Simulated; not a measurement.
`[SiH3]OBO[SiH3]`. The species carries charge 0 and has multiplicity 1.

Cartesian coordinates in Å:
```
Si -1.625 -1.596 -0.549
O -0.452 -0.505 -0.146
B 0.759 -0.622 0.464
O 1.514 0.482 0.665
Si 1.195 2.060 0.268
H -1.208 -2.968 -0.160
H -2.871 -1.223 0.162
H -1.841 -1.526 -2.013
H 1.169 -1.689 0.828
H -0.038 2.529 0.948
H 2.357 2.852 0.733
H 1.042 2.205 -1.201
```

Problem. What are the harmonic wavenumbers in cm⁻¹ at PBE0-D4/def2-TZVP (finite differences of forces, unscaled)? (Best estimate.)

Solution. Computed: 57, 75, 76, 107, 167, 205, 471, 714, 723, 728, 732, 764, 862, 917, 951, 951, 954, 957, 958, 983, 1131, 1259, 1411, 2232, 2236, 2239, 2247, 2248, 2255, 2610.

Problem. Is this a minimum?

Solution. Yes, all 30 modes are real.

Problem. Give the ideal-gas thermochemistry at 298.15 K and 1 bar (rigid rotor, harmonic oscillator; point group Cs, symmetry number 1).

Solution. Zero-point energy 192.7 kJ/mol; H(298) − E = 216.9 kJ/mol; entropy 380.9 J/(mol·K), of which translation 167.0, rotation 115.1, vibration 98.8; G(298) − E = 103.3 kJ/mol. Modes under 100 cm⁻¹ are hindered rotations or soft bends, so the harmonic entropy is rough.

Problem. And at 400, 500, 600, 800 and 1000 K?

Solution. 
```csv
T (K),H − E (kJ/mol),S (J/mol/K),G − E (kJ/mol)
400,230.6,420.2,62.5
500,246.4,455.5,18.7
600,264.2,487.9,-28.5
800,304.3,545.3,-132.0
1000,348.7,594.8,-246.1
```

Wall times of runs on this molecule (12 atoms): PBE0-D4/def2-TZVP relaxation, 31 s; PBE0-D4/def2-TZVP vibrational analysis, 2.7 min. They ran on 4 threads of Arm Neoverse V2. The hosts were shared, and the program was a development build.
